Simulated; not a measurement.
All-electron atom: Ir in [Xe] 4f14 5d7 6s2.

Method: Dirac Kohn-Sham, PBE, spin-unpolarised, spherical densities, finite nucleus; open shells are shared between the two j in proportion to 2j + 1; Fermi nuclear charge, rms radius 5.4032 fm; computed with a radial shooting solver on a logarithmic mesh with Libxc functionals.

Energy parts (hartree):
| part | energy |
|---|---|
| total | -17854.5442 |
| kinetic | 20334.7976 |
| electron-nucleus | -44801.0417 |
| Hartree | 6960.5442 |
| exchange-correlation | -348.8443 |

Orbitals (lengths in bohr, moments of r in powers of bohr; <r^-3> diverges for s and p1/2; r(max) is where P^2 peaks):
orbital  occ.  eigenvalue (hartree)   r(max)      <r>  <r^-3>  small-component weight
1s1/2       2             -2792.325  0.01082  0.01744       -                8.50e-02
2s1/2       2             -488.1344  0.06251  0.07297       -                1.94e-02
2p1/2       2             -467.7227  0.04620  0.06017       -                1.95e-02
2p3/2       4             -407.9139  0.05336  0.06848   18750                1.74e-02
3s1/2       2             -114.1621   0.1759   0.1899       -                6.44e-03
3p1/2       2             -104.9875   0.1644   0.1801       -                6.39e-03
3p3/2       4             -91.89200   0.1790   0.1954    4312                5.79e-03
3d3/2       4             -76.52623   0.1397   0.1705   750.2                5.68e-03
3d5/2       6             -73.69610   0.1437   0.1752   628.7                5.52e-03
4s1/2       2             -24.35215   0.3978   0.4233       -                2.16e-03
4p1/2       2             -20.47536   0.3965   0.4267       -                2.06e-03
4p3/2       4             -17.37839   0.4268   0.4604    1022                1.84e-03
4d3/2       4             -11.01279   0.4211   0.4719   157.9                1.64e-03
4d5/2       6             -10.43787   0.4306   0.4832   129.4                1.58e-03
5s1/2       2              -3.59021   0.8918   0.9788       -                5.19e-04
5p1/2       2              -2.37253   0.9472    1.065       -                4.38e-04
4f5/2       6              -2.34345   0.3927   0.5314   25.73                1.19e-03
4f7/2       8              -2.22882   0.3974   0.5391   24.48                1.17e-03
5p3/2       4              -1.87342    1.028    1.165   161.5                3.72e-04
5d3/2     2.8              -0.29055    1.277    1.675   12.88                1.87e-04
5d5/2     4.2              -0.24556    1.319    1.755   10.04                1.72e-04
6s1/2       2              -0.23283    2.401    2.901       -                5.87e-05

The highest occupied level is 6s1/2 at -6.336 eV. The electron density at the nucleus is 1.821e+06 e/bohr^3. For comparison, the ionisation energy in NIST's Atomic Spectra Database is 8.967 eV (measured). In exact Kohn-Sham theory the highest level is minus the ionisation energy, but local and semilocal functionals leave it too shallow, through self-interaction and a potential that decays too fast; potentials with the right tail come closer. The density falls to 0.001 e/bohr^3 at r = 4.53 bohr. Summed over all electrons, <r^2> = 65.36 bohr^2, which gives a Langevin (diamagnetic) susceptibility term of -51.8 x 10^-6 cm^3/mol.

Beside tabulated values, note that spin-unpolarised runs miss the spin-polarisation part of the exchange energy of open shells.

Cost: the calculation behind this took 0.22 s of wall time on one thread (processor not recorded).
